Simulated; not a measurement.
# Redistribution: C3H6I2 + CH2F2 → C2H4I2 + C2H4F2

Species: C3H6I2 `CC(I)CI`, singlet; CH2F2 (difluoromethane) `FCF`, singlet; C2H4I2 `ICCI`, singlet; C2H4F2 (1,1-difluoroethane) `CC(F)F`, singlet. The partners trade CH3 for H; both sit on C, so the bond types are kept.

Shapes, held fixed at every level: PBE0-D4/def2-TZVP. Flexible molecules stand in one conformer, not always the lowest. Programs: an electronic-structure code. The zero-point and thermal change to 298 K, harmonic and unscaled (PBE0-D4/def2-TZVP), is -1.5 kJ/mol.

Estimate the reaction enthalpy at 298 K.

From tabulated heats of formation (Active Thermochemical Tables, CRC Handbook of Chemistry and Physics), ΔH(298 K) = -11.9 kJ/mol. Nearest: CCSD(T)/def2-TZVPP (-8.3); farthest: HF/def2-TZVPP (-23.2). 1 of 8 levels lie within 10 kJ/mol. The heats of C3H6I2 come from older tables and can be uncertain by 10 kJ/mol or more. For atoms past krypton def2 sets carry core potentials with scalar relativity. Outer-core shells of I are correlated, in sets that cover them unevenly.

```json
{"level": "HF/def2-TZVPP", "kind": "Hartree–Fock", "ΔH (kJ/mol)": "-35.2", "computed − measured": "-23.2"}
{"level": "PBE-D4/def2-TZVPP", "kind": "GGA", "ΔH (kJ/mol)": "-23.0", "computed − measured": "-11.0"}
{"level": "r2SCAN-D4/def2-TZVPP", "kind": "meta-GGA", "ΔH (kJ/mol)": "-27.2", "computed − measured": "-15.3"}
{"level": "PBE0-D4/def2-TZVPP", "kind": "global hybrid", "ΔH (kJ/mol)": "-23.7", "computed − measured": "-11.8"}
{"level": "r2SCAN0-D4/def2-TZVPP", "kind": "global hybrid", "ΔH (kJ/mol)": "-26.9", "computed − measured": "-14.9"}
{"level": "CCSD(T)/def2-SVP", "kind": "coupled cluster or CI", "ΔH (kJ/mol)": "-22.2", "computed − measured": "-10.2"}
{"level": "CCSD/def2-TZVPP", "kind": "coupled cluster or CI", "ΔH (kJ/mol)": "-22.9", "computed − measured": "-10.9"}
{"level": "CCSD(T)/def2-TZVPP", "kind": "coupled cluster or CI", "ΔH (kJ/mol)": "-20.2", "computed − measured": "-8.3"}
```

Timing: 28 timed runs behind this (inputs of 5 to 11 atoms) took 0.3 s to 2.3 min of wall time each (median 2.9 s), on 2 to 4 threads of AMD EPYC 7R13 or Intel Xeon 6975P-C (where recorded), plus one NVIDIA H100 GPU for 7 of the runs. Among them: PBE-D4/def2-TZVPP single point (4 runs), 0.5 to 4.9 s each on 2 to 4 threads, plus one NVIDIA H100 GPU for one of the runs; PBE0-D4/def2-TZVP vibrational analysis (4 runs), 7 s to 2.3 min each on 2 to 4 threads, plus one NVIDIA H100 GPU for one of the runs. This isn't a like-for-like benchmark. Some hosts and some GPUs were shared, so the times are rough. The program was a development build.
